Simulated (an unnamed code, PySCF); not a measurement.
C4H8F2Ge (SMILES C=[CH][Ge]([F])([F])[CH2]C), singlet, geometry from GFN2-xTB, with bond 10-2 at 1.8 times its length. Base run: CASSCF(2,2)/STO-3G run with PySCF.

Input for PySCF:
```python
from pyscf import gto, scf, mcscf
import numpy

mol = gto.Mole()
mol.atom = '''
    C    -2.924444   -0.158593    0.511322
    C    -1.950455   -0.690856   -0.203030
    Ge   -0.074068   -0.059451   -0.082930
    F    -0.133127    1.391284    0.927315
    F     0.277178    0.677744   -1.655283
    C     1.604334   -1.048003    0.432880
    C     2.826024   -0.150092    0.320817
    H    -2.734285    0.636420    1.214826
    H    -3.948389   -0.489544    0.418788
    H    -2.284877   -2.119991   -1.477267
    H     1.473460   -1.405057    1.453349
    H     1.696106   -1.914379   -0.220549
    H     2.942276    0.208903   -0.699856
    H     3.723216   -0.698670    0.602843
    H     2.724810    0.713601    0.975053
'''
mol.basis = 'sto-3g'
mol.charge = 0
mol.spin = 0
mol.verbose = 4
mol.build()

mf = scf.RHF(mol)
mf.kernel()
mc = mcscf.CASSCF(mf, 2, 2)
mc.fix_spin_(ss=0.0)
mc.kernel()
occ = numpy.linalg.eigvalsh(mc.fcisolver.make_rdm1(mc.ci, mc.ncas, mc.nelecas))[::-1]
ss = mc.fcisolver.spin_square(mc.ci, mc.ncas, mc.nelecas)[0]
print('natural occupations', occ.round(4), ' <S^2>', round(ss, 4))
```

Programs used: unnamed code, PySCF; a row that names a program was run with it.

Variants of this job, named by their change:

```
change                                                ΔE vs base (kcal/mol)            natural occupations  <S^2> of the state
----------------------------------------------------  ---------------------  -----------------------------  ------------------
base                                                                  0.000                      1.73 0.27                0.00
state_average = 2 states                                              48.62                              -                   -
solver = newton                                                       0.000                      1.73 0.27                0.00
orbitals = fixed (CASCI); correction = SC-NEVPT2                     -177.5                      1.83 0.17                0.00
orbitals = fixed (CASCI)                                                  …                      1.83 0.17                0.00
code = unnamed                                                         0.017                              -                   -
start = MP2 natural orbitals                                          0.000                      1.73 0.27                0.00
code = unnamed; correction = SC-NEVPT2, all electrons                      …                              -                   -
fix_spin_ = off                                                       0.000                      1.73 0.27                0.00
active space = 6 electrons, 6 orbitals                               -41.46  1.97 1.88 1.74 0.26 0.12 0.03                0.00
active space = 10 electrons, 9 orbitals                                   …                              …                0.00
```

**Question.** Fill in the missing entries.

**Answer.** 
- orbitals = fixed (CASCI), ΔE vs base (kcal/mol): 23.26
- code = unnamed; correction = SC-NEVPT2, all electrons, ΔE vs base (kcal/mol): -178.1
- active space = 10 electrons, 9 orbitals, ΔE vs base (kcal/mol): -56.57
- active space = 10 electrons, 9 orbitals, natural occupations: 2.00 1.98 1.96 1.88 1.74 0.26 0.12 0.04 0.02

Active orbitals are taken around the Fermi level unless the row says otherwise; CASSCF can end in different local minima, and two programs can end on different orbitals. State-averaged rows give the lowest state.
